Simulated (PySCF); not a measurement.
**Spinor energies of Np⁶⁹⁺ (neptunium, charge +69)**

Start: [Ar] 3d6; 3d3/2 filled at m_j = -3/2, -1/2, +1/2, +3/2; 3d5/2 filled at m_j = +3/2, +5/2. Calculated with PySCF 2.14 in an uncontracted even-tempered set (15 s from 25 bohr⁻², ratio 2.8; 13 p from 32 bohr⁻², ratio 2.8; 8 d from 32 bohr⁻², ratio 2.8; 3 f from 110 bohr⁻², ratio 3): generalised Hartree-Fock with the X2C-1e Hamiltonian and a Gaussian nucleus; one run each with spin-orbit coupling (SO) switched off, then screened by Boettger's factors.

```json
{"spinor shell": "1s1/2", "electrons": "2", "ε, spin-free (eV)": "-124569.5", "ε, screened SO (eV)": "-124478.5", "weight of nominal j (screened SO)": "1.000", "rms radius, screened SO (bohr)": "0.0150"}
{"spinor shell": "2s1/2", "electrons": "2", "ε, spin-free (eV)": "-27601.6", "ε, screened SO (eV)": "-27568.8", "weight of nominal j (screened SO)": "1.000", "rms radius, screened SO (bohr)": "0.0606"}
{"spinor shell": "2p1/2", "electrons": "2", "ε, spin-free (eV)": "-23777.4", "ε, screened SO (eV)": "-26794.4", "weight of nominal j (screened SO)": "1.000", "rms radius, screened SO (bohr)": "0.0507"}
{"spinor shell": "2p3/2", "electrons": "4", "ε, spin-free (eV)": "-23777.4", "ε, screened SO (eV)": "-22699.1", "weight of nominal j (screened SO)": "1.000", "rms radius, screened SO (bohr)": "0.0601"}
{"spinor shell": "3s1/2", "electrons": "2", "ε, spin-free (eV)": "-10347.9", "ε, screened SO (eV)": "-10337.6", "weight of nominal j (screened SO)": "1.000", "rms radius, screened SO (bohr)": "0.151"}
{"spinor shell": "3p1/2", "electrons": "2", "ε, spin-free (eV)": "-9247.4", "ε, screened SO (eV)": "-10024.8", "weight of nominal j (screened SO)": "1.000", "rms radius, screened SO (bohr)": "0.143"}
{"spinor shell": "3p3/2", "electrons": "4", "ε, spin-free (eV)": "-9247.4", "ε, screened SO (eV)": "-8960.1", "weight of nominal j (screened SO)": "1.000", "rms radius, screened SO (bohr)": "0.160"}
{"spinor shell": "3d3/2", "electrons": "4", "ε, spin-free (eV)": "-8418.0", "ε, screened SO (eV)": "-8531.9", "weight of nominal j (screened SO)": "0.998", "rms radius, screened SO (bohr)": "0.136"}
{"spinor shell": "3d5/2", "electrons": "2", "ε, spin-free (eV)": "-8418.0", "ε, screened SO (eV)": "-8319.2", "weight of nominal j (screened SO)": "0.999", "rms radius, screened SO (bohr)": "0.141"}
```

```
   quantity     spin-free   screened SO
E (hartree)  -23772.19879  -23870.59362
        M_J             4             4
       ⟨J²⟩        20.000        20.001
       ⟨L²⟩         6.000        13.914
       ⟨S²⟩         6.000         2.744
```

Each row is a mean over spinors that exchange with the open shell spreads.

Breit and QED terms are absent; they matter most for the inner s and p1/2 levels.

Densities and radii are taken from the X2C orbitals without a picture-change correction, which distorts them close to the nucleus.

Without spin-orbit coupling the j labels of p, d and f shells carry no meaning; the spin-free column gives the mean over the occupied spinors of each nl shell.

Time and hardware: of two timed runs behind this, the shorter took 6.5 s of wall time and the longer 17 s, on one thread of Arm Neoverse N1. The hosts were shared, so the times are rough. Work shared with other runs, such as the integrals, isn't counted.
